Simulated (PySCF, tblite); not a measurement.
Isomers of C3H12NSi2 (doublet state). Computed values, GFN2-xTB/tblite, gas phase, harmonic and unscaled. Errors from tens to a few hundred cm⁻¹ against measured bands are possible. Modes of hydrogen on silicon can be 10 to 20 % off. One conformer each. Open shells enter through the occupations alone, without spin polarisation, and single modes of such species can be off by tens of per cent.

Electronic energies: B3LYP/pcH-1 single points on the GFN2-xTB geometries (PySCF, gas phase).

```json
{"SMILES": "[CH2]CN(C)[SiH2][SiH3]", "electronic energy, lowest = 0 (kJ/mol)": "204.3"}
{"SMILES": "CCN(C)[SiH2][SiH2]", "electronic energy, lowest = 0 (kJ/mol)": "137.8"}
{"SMILES": "CCN(C)[SiH][SiH3]", "electronic energy, lowest = 0 (kJ/mol)": "120.3"}
{"SMILES": "CC[Si@@](C)(N)[SiH2]", "electronic energy, lowest = 0 (kJ/mol)": "0.0"}
```

Problem. How do GFN2-xTB zero-point energies change the relative energies?

Solution. 
| SMILES | ZPE (kJ/mol) | of it from modes above 1550 cm⁻¹ | electronic (kJ/mol) | with ZPE, lowest = 0 (kJ/mol) | lowest mode (cm⁻¹) | rings |
| --- | --- | --- | --- | --- | --- | --- |
| CC[Si@@](C)(N)[SiH2] | 375.1 | 212.4 | 0.0 | 0.0 | 40 | 0 |
| CCN(C)[SiH][SiH3] | 367.7 | 194.2 | 120.3 | 112.9 | 32 | 0 |
| CCN(C)[SiH2][SiH2] | 367.2 | 193.5 | 137.8 | 130.0 | 44 | 0 |
| [CH2]CN(C)[SiH2][SiH3] | 351.5 | 191.4 | 204.3 | 180.7 | 37 | 0 |

The zero-point energies span 23.6 kJ/mol, from `[CH2]CN(C)[SiH2][SiH3]` to `CC[Si@@](C)(N)[SiH2]`. The order is unchanged.

Problem. And how do the electronic energies of GFN2-xTB itself compare?

Solution. `CC[Si@@](C)(N)[SiH2]` 65.5; `CCN(C)[SiH][SiH3]` 0.0; `CCN(C)[SiH2][SiH2]` 2.8; `[CH2]CN(C)[SiH2][SiH3]` 106.2 kJ/mol, lowest = 0. Against the energies above, taken from the same isomer `CC[Si@@](C)(N)[SiH2]`, the largest difference is 200.5 kJ/mol.

Problem. What do entropy and thermal enthalpy add at 298.15 K and 1 bar (rigid rotor, harmonic oscillator, one conformer each)?

Solution. 
```tsv
SMILES	point group	symmetry number	S (J/(mol K))	H − H(0) (kJ/mol)	ZPE + H − H(0) − TS (kJ/mol)
CC[Si@@](C)(N)[SiH2]	C1	1	447.1	33.47	275.2
CCN(C)[SiH][SiH3]	C1	1	433.7	30.66	269.1
CCN(C)[SiH2][SiH2]	C1	1	421.4	30.09	271.6
[CH2]CN(C)[SiH2][SiH3]	C1	1	439.1	31.73	252.3
```

S holds R ln(2S + 1) for the spin.

Wall time of the runs with 18 atoms in the input: PySCF (4 runs), 79 s to 3 min each. They ran on one thread of various AMD EPYC, Arm Neoverse and Intel Xeon processors. The hosts were shared, so the times are rough.
